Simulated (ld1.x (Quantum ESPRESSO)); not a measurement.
# vanadium: RRKJ pseudisation with LDA (PZ), scalar-relativistic reference atom.

ld1.x (Quantum ESPRESSO) 7.5 input, shortened:

```
&input
   title='V', zed=23., rel=1, dft='PZ', iswitch=3,
   config='[Ar] 3d3 4s1 4p0'
 /
 &inputp
   pseudotype=2, tm=.false., rho0=0.01, lloc=1,
   nlcc=.true., rcore=0.90
 /
3
4S  1  0   1.00   0.00  1.90  1.90  0.0
3D  3  2   3.00   0.00  1.80  1.80  0.0
4P  2  1   0.00   0.00  3.10  3.10  0.0
 &test
   configts(1)='3d3 4s1 4p0'
 /
```

All-electron outer shells of the reference configuration (LDA (PZ), scalar-relativistic, ld1.x):

```tsv
shell	level (eV)	outermost node (bohr)	outermost maximum (bohr)
3p	-51.64	0.35	0.84
3d	-12.92	–	0.88
4s	-11.17	1.17	2.59
4p	-7.02	1.29	3.16
```

(1) Is a potential produced?

Results:

(1) No. ld1.x (Quantum ESPRESSO) 7.5 stopped with "compute_chi: n is too large": the Bessel-function wave could not be built (negative determinant in compute_phi), and the routine for χ then failed on it.

Timing: the calculation behind this lasted 0.09 s of wall time on one thread (processor not recorded).
